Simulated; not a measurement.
Values are calculated unless marked as measured or tabulated.
Cm II, 95 electrons, occupied as [Rn] 5f7 7s2.

Level of theory: Dirac Kohn-Sham, PBEsol, spin-unpolarised, spherical densities, point nucleus; open shells fill j = l - 1/2 first (a radial shooting solver on a logarithmic mesh with Libxc functionals).

Energy parts (Ry):
total: -62717.6577
kinetic: 78979.8401
electron-nucleus: -163843.6014
Hartree: 23167.6605
exchange-correlation: -1021.5568

Orbitals (lengths in bohr, moments of r in powers of bohr; <r^-3> diverges for s and p1/2; r(max) is where P^2 peaks):
1s1/2: occ. 2; eigenvalue (Ry) -9452.604; r(max) 0.007487
2s1/2: occ. 2; eigenvalue (Ry) -1794.983; r(max) 0.04539
2p1/2: occ. 2; eigenvalue (Ry) -1732.590; r(max) 0.03201
2p3/2: occ. 4; eigenvalue (Ry) -1384.046; <r^-3> 41280; r(max) 0.04149
3s1/2: occ. 2; eigenvalue (Ry) -459.8022; r(max) 0.1285
3p1/2: occ. 2; eigenvalue (Ry) -431.5611; r(max) 0.1186
3p3/2: occ. 4; eigenvalue (Ry) -350.3467; <r^-3> 10430; r(max) 0.1374
3d3/2: occ. 4; eigenvalue (Ry) -306.6243; <r^-3> 1865; r(max) 0.1053
3d5/2: occ. 6; eigenvalue (Ry) -290.5728; <r^-3> 1398; r(max) 0.1102
4s1/2: occ. 2; eigenvalue (Ry) -120.5990; r(max) 0.2853
4p1/2: occ. 2; eigenvalue (Ry) -107.7449; r(max) 0.2809
4p3/2: occ. 4; eigenvalue (Ry) -86.10863; <r^-3> 2818; r(max) 0.3168
4d3/2: occ. 4; eigenvalue (Ry) -65.95517; <r^-3> 477.3; r(max) 0.3038
4d5/2: occ. 6; eigenvalue (Ry) -62.04008; <r^-3> 347.7; r(max) 0.3139
4f5/2: occ. 6; eigenvalue (Ry) -35.49513; <r^-3> 88.17; r(max) 0.2642
4f7/2: occ. 8; eigenvalue (Ry) -34.43803; <r^-3> 82.04; r(max) 0.2685
5s1/2: occ. 2; eigenvalue (Ry) -27.88990; r(max) 0.5859
5p1/2: occ. 2; eigenvalue (Ry) -22.74299; r(max) 0.6004
5p3/2: occ. 4; eigenvalue (Ry) -17.34592; <r^-3> 699.5; r(max) 0.6733
5d3/2: occ. 4; eigenvalue (Ry) -9.86031; <r^-3> 99.97; r(max) 0.7193
5d5/2: occ. 6; eigenvalue (Ry) -9.05628; <r^-3> 71.59; r(max) 0.7427
5f5/2: occ. 6; eigenvalue (Ry) -1.09325; <r^-3> 9.019; r(max) 0.9123
5f7/2: occ. 1; eigenvalue (Ry) -0.99093; <r^-3> 8.125; r(max) 0.9307
6s1/2: occ. 2; eigenvalue (Ry) -4.65892; r(max) 1.234
6p1/2: occ. 2; eigenvalue (Ry) -3.13727; r(max) 1.340
6p3/2: occ. 4; eigenvalue (Ry) -2.25722; <r^-3> 107.7; r(max) 1.542
7s1/2: occ. 2; eigenvalue (Ry) -0.77452; r(max) 3.079

The highest occupied level is 7s1/2 at -10.538 eV. Summed over all electrons, <r^2> = 78.25 bohr^2, which gives a Langevin (diamagnetic) susceptibility term of -62 x 10^-6 cm^3/mol.

The calculation behind this needed 0.31 s of wall time on one thread (processor not recorded).
